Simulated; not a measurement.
A set of 12 reactions (substitution), with CCSD(T)/CBS values in kJ/mol:

```csv
reaction,ΔE
`C/C=C(\F)CS` + `O[SiH3]` → `[SiH3]OCS` + `C/C=C\F`,69.1
`[CH3][GeH]([NH2])[F]` + `[CH3][SnH]([NH2])[OH]` → `C[O][SnH]([CH3])[NH2]` + `[NH2][GeH2][F]`,104.6
`N[C@@H](F)[Si@@H](O)F` + `O[SiH3]` → `NC(F)O[SiH3]` + `O[SiH2]F`,20.1
`C[SiH2]Cl` + `CC(O)Cl` → `COC(C)Cl` + `[SiH3]Cl`,86.6
`[SiH3]SCC=S` + NH₃ → `NCS[SiH3]` + `C=S`,69.8
`CCCCSCCCC` + HCl → `CCCCCl` + `CCCCS`,14.2
`CC(=O)/C=C(\O)C(C)C` + `OB(O)[TeH]` → `CC(C)[Te]B(O)O` + `CC(=O)/C=C\O`,9.8
`CC[Si]S` + `[CH3][Sn]([OH])([Cl])[Cl]` → `CC[O][Sn]([CH3])([Cl])[Cl]` + `[SiH]S`,62.9
`B[Se]C=O` + `SS` → `O=CSS` + `B[SeH]`,-13.7
`C=[CH][Ge]([F])([F])[F]` + H–F → `C=CF` + `[F][GeH]([F])[F]`,84.7
`C=C(F)C(=C)F` + `[NH2][AlH2]` → `C=C(F)[NH][AlH2]` + `C=CF`,20.9
`CCCCC(CC)CO` + CH₃SH → `CCCCSC` + `CCCCO`,-1.6
```

Gas-phase electronic energies from the program, PBE0-D4/def2-TZVP geometries. CBS: MP2 limit from def2 TZ/QZ plus the TZ coupled-cluster correction, frozen cores. This one scheme is used for every species. Double bonds are as drawn, so ΔE can hold a change between cis and trans. DFT in def2-TZVPP. Elements past krypton have def2 core potentials. For Ge, Se, Sn, Te outer-core shells are correlated without core-valence functions, which leaves a few kJ/mol of doubt a bond. Scalar relativity is left out up to krypton. Each species was taken in one conformer, which may not be the lowest.

Task: Give the mean, mean absolute and largest difference (level minus CCSD(T)/CBS, kJ/mol) for: PBE-D4, ωB97X-V, B2PLYP, r2SCAN, PBE0, HF/def2-TZVPP, MP2/def2-TZVPP, SCS-MP2/def2-TZVPP, CCSD/def2-TZVPP, HF/def2-QZVPP, MP2/def2-QZVPP, SCS-MP2/def2-QZVPP, MP2/CBS(def2), CCSD/CBS(def2). (Estimate.)

Result: the program gave:
```tsv
level	mean	mean absolute	largest
PBE-D4	-3.4	5.8	-22.0
ωB97X-V	-4.8	6.8	-20.6
B2PLYP	-4.7	5.7	-17.5
r2SCAN	-3.3	5.9	-23.3
PBE0	-3.9	6.8	-20.9
HF/def2-TZVPP	-11.6	14.4	-26.0
MP2/def2-TZVPP	2.2	3.2	6.9
SCS-MP2/def2-TZVPP	-2.2	2.4	-6.6
CCSD/def2-TZVPP	-2.1	4.2	7.4
HF/def2-QZVPP	-11.9	14.7	-27.5
MP2/def2-QZVPP	2.9	3.9	8.7
SCS-MP2/def2-QZVPP	-1.4	1.7	-3.1
MP2/CBS(def2)	3.5	5.2	10.1
CCSD/CBS(def2)	-0.8	1.4	-4.1
```

The largest T1 diagnostic in the set is 0.017, for `CC(=O)/C=C\O` (customary mark 0.02).

CCSD(T)/CBS is a level of theory with its own doubt, and the functionals carry their triple-zeta basis error, so these figures describe this set and don't rank the functionals.

Wall times of runs on species here (2 to 27 atoms): PBE-D4/def2-TZVPP single point (46 runs), 0.2 to 31 s each on 2 to 5 threads, plus one NVIDIA H100 GPU for 8 of the runs; wB97X-V/def2-TZVPP single point (46 runs), 0.4 to 19 s each on 2 to 5 threads, plus one NVIDIA H100 GPU for 8 of the runs; CCSD(T)/def2-QZVPP single point (12 runs), 0.75 s to 3.2 min each on 2 to 4 threads, plus one NVIDIA H100 GPU for 2 of the runs; PBE0-D4/def2-TZVP vibrational analysis (36 runs), 1.2 s to 6.8 min each on 2 to 4 threads, plus one NVIDIA H100 GPU for 2 of the runs. They ran on various AMD EPYC, Arm Neoverse and Intel Xeon processors (where recorded). Some hosts and some GPUs were shared with other jobs. The program was a development build.
